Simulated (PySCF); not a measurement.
Computed with core-valence-separated Tamm–Dancoff BHandHLYP/aug-pcX-1 (pcseg-1 on H, def2-SVPD on Si) in PySCF, non-relativistic, gas phase, PBE0-D3(BJ)/def2-SVP geometry. No empirical shift is added; at this level the pattern usually sits a few eV under experiment.

Main lines of an unknown, eV (oscillator strength): C K: 284.9 (0.009), 285.0 (0.020), 285.2 (0.008), 285.4 (0.020), 285.4 (0.025). Listed: the first five lines at most of each edge with a tenth or more of its strongest line's intensity; roots within 0.03 eV on the same or equivalent atoms are summed. Only the lowest roots were sought, and the top ones are left out.

Problem. Which candidate gives them?
A. `C/C=C(\C)C[SiH3]`
B. `C=CCCC[SiH3]`
C. `[C@@H]1([SiH2]CC1)CC`
D. `CC(C)[C@H]1C[SiH2]1`

Solution. C. 

- `CC[C@@H]1CC[SiH2]1`: C K: 284.9 (0.009), 285.0 (0.020), 285.2 (0.008), 285.4 (0.020), 285.4 (0.025). First C line listed at 284.9 eV, hole on the sp3 carbon bound to silicon.
- `C=CCCC[SiH3]`: C K: 282.6 (0.055), 282.7 (0.067), 285.3 (0.011), 285.6 (0.010), 285.6 (0.009). First C line listed at 282.6 eV, hole on the terminal =CH2 carbon (1s→π*).
- `CC(C)[C@H]1C[SiH2]1`: C K: 284.6 (0.027), 284.7 (0.037), 285.2 (0.010), 285.2 (0.010), 285.6 (0.015). First C line listed at 284.6 eV, hole on the sp3 carbon bound to silicon.
- `C/C=C(\C)C[SiH3]`: C K: 282.9 (0.055), 283.1 (0.062), 285.4 (0.010), 285.4 (0.007), 285.5 (0.007). First C line listed at 282.9 eV, hole on the alkene CH carbon (1s→π*).

One conformer each; other structures than these candidates weren't tested.

The values belong to the conformer `[CH3:1][CH2:2][C@@H:3]1[CH2:4][CH2:5][SiH2:6]1`: C1–C2–C3–C4 -63°.

Timing: 4 timed runs behind this (inputs of 18 atoms) took 23 to 56 s of wall time each, on one thread of various Arm Neoverse and Intel Xeon processors. The hosts were shared with other jobs.
